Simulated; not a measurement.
Isolated molecules relaxed with PBE0-D4/def2-TZVP; ΔE leaves out vibrations. CBS: MP2 limit from def2 TZ/QZ plus the TZ coupled-cluster correction, frozen cores. This one scheme is used for every species, atoms too. For atomizations the MP2-based limit and the directly extrapolated one differ by several kJ/mol either way, and by 10 to 25 for some Ge, Se and Sn compounds, so smaller differences from it don't rank the levels. DFT in def2-TZVPP. Open shells (•) are unrestricted, without spin–orbit coupling. Spin–orbit coupling would lower the free atoms: a little for C, F, O, Si. One conformer a species, not always the lowest.

Reaction (atomization): `CC[Si](O)(F)F` → 2 C• + 2 F• + 6 H• + O• + Si•

`CC[Si](O)(F)F`:

```xyz
12

C     0.728   -0.960    1.063
C    -0.232    0.211    0.856
Si   -0.661    0.521   -0.904
O     0.682    0.862   -1.747
F    -1.709    1.710   -1.039
F    -1.393   -0.736   -1.549
H     0.949   -1.104    2.123
H     1.675   -0.792    0.545
H     0.306   -1.893    0.684
H    -1.168    0.047    1.401
H     0.194    1.136    1.261
H     0.628    0.999   -2.693
```

| level | ΔE (kJ/mol) |
| --- | --- |
| PBE | 5015.4 |
| r2SCANh | 4948.5 |
| CAM-B3LYP | 4980.1 |
| CCSD/def2-SVP | 4630.8 |

Problem. What does CCSD(T)/CBS give? (Best estimate.)

Solution. The program gave: +4998.5 kJ/mol. The listed levels differ from it by 16.9, -50.0, -18.4, -367.7 kJ/mol.

Largest T1 diagnostic among the species: 0.012.

From PBE to PBE0 (25 % exact exchange), in def2-TZVPP and without D4, ΔE moves by −81.4 kJ/mol: exact exchange takes away binding that semilocal exchange gives to molecules. In def2-TZVPP, CCSD(T) changes the Hartree–Fock value by +1137.2 kJ/mol (the triples alone add +63.5 kJ/mol) and MP2 changes it by +1255.3 kJ/mol; breaking electron pairs costs correlation energy, which Hartree–Fock lacks.

Wall-clock times of runs on species here (12 atoms): PBE0-D4/def2-TZVPP single point, 3.4 s; CCSD(T)/def2-SVP single point, 9.5 s; PBE0-D4/def2-TZVP relaxation, 30 s; PBE0-D4/def2-TZVP vibrational analysis, 3.2 min; CCSD(T)/def2-TZVPP single point, 6 min. They ran on 4 threads of Arm Neoverse V2. The hosts were shared with other jobs. The program was a development build.
